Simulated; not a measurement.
Values are calculated unless marked as measured or tabulated.
All-electron atom: Sg32+ in [Xe] 4f14 5d(3/2: 4, 5/2: 2). Level of theory: Dirac Kohn-Sham, BLYP, spin-unpolarised, spherical densities, finite nucleus; Fermi nuclear charge, rms radius 5.97 fm (estimated from 0.836 A^(1/3) + 0.57 fm) (a radial shooting solver on a logarithmic mesh with Libxc functionals).

Spin-orbit splittings of the eigenvalues, e(l+1/2) - e(l-1/2), with zeta = 2 splitting/(2l+1) and mean radii in bohr:

| shell | occ. | splitting (eV) | zeta (eV) | <r> j=l-1/2 | <r> j=l+1/2 |
|---|---|---|---|---|---|
| 2p | 6 | 7972 | 5315 | 0.03523 | 0.04757 |
| 3p | 6 | 1906 | 1271 | 0.1092 | 0.1311 |
| 3d | 10 | 347.8 | 139.1 | 0.1121 | 0.1182 |
| 4p | 6 | 537.9 | 358.6 | 0.2475 | 0.2875 |
| 4d | 10 | 92.51 | 37.00 | 0.2791 | 0.2900 |
| 4f | 14 | 27.00 | 7.713 | 0.2688 | 0.2739 |
| 5p | 6 | 167.6 | 111.8 | 0.4937 | 0.5578 |
| 5d | 6 | 28.19 | 11.28 | 0.5761 | 0.5926 |

Timing: the run behind this took 0.19 s on one thread (processor not recorded).
